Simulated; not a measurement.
Gas-phase electronic energies from the program, PBE0-D4/def2-TZVP geometries. CBS: MP2 limit from def2 TZ/QZ plus the TZ coupled-cluster correction, frozen cores. DFT in def2-TZVPP. B3LYP here is the variant with VWN-RPA as its local correlation; programs differ in this. For Se outer-core shells are correlated without core-valence functions, which leaves a few kJ/mol of doubt a bond. Scalar relativity is left out up to krypton. One conformer a species, not always the lowest.

`[SeH]C1C[SiH2]1` + `CC(F)F` → `CC(F)(F)[SeH]` + `C1C[SiH2]1`  (formal exchange of groups at the Se–C bond)

```csv
level,ΔE (kcal/mol)
B2PLYP,3.3
PBE,1.6
B3LYP,2.5
MP2/CBS(def2),4.4
```

Question: What does CCSD(T)/CBS give? (Best estimate.)

Answer: The calculation gave: +3.6 kcal/mol. The listed levels differ from it by -0.3, -2.0, -1.1, 0.8 kcal/mol.

Largest T1 diagnostic among the species: 0.011.

From PBE to PBE0 (25 % exact exchange), in def2-TZVPP and without D4, ΔE moves by +1.2 kcal/mol. In def2-TZVPP, CCSD(T) changes the Hartree–Fock value by −1.7 kcal/mol (the triples alone add −0.3 kcal/mol) and MP2 changes it by −0.8 kcal/mol.

CCSD(T)/CBS has its own doubt, a few kJ/mol and more with outer-core shells, so smaller differences from it don't rank the levels.

Wall-clock times of runs on species here (8 to 10 atoms): PBE0-D4/def2-TZVPP single point (4 runs), 2 to 2.9 s each; PBE0-D4/def2-TZVP vibrational analysis (3 runs), 83 s to 1.8 min each. They ran on 2 to 4 threads of various Arm Neoverse and Intel Xeon processors (where recorded). Some hosts were shared with other jobs. The program was a development build.
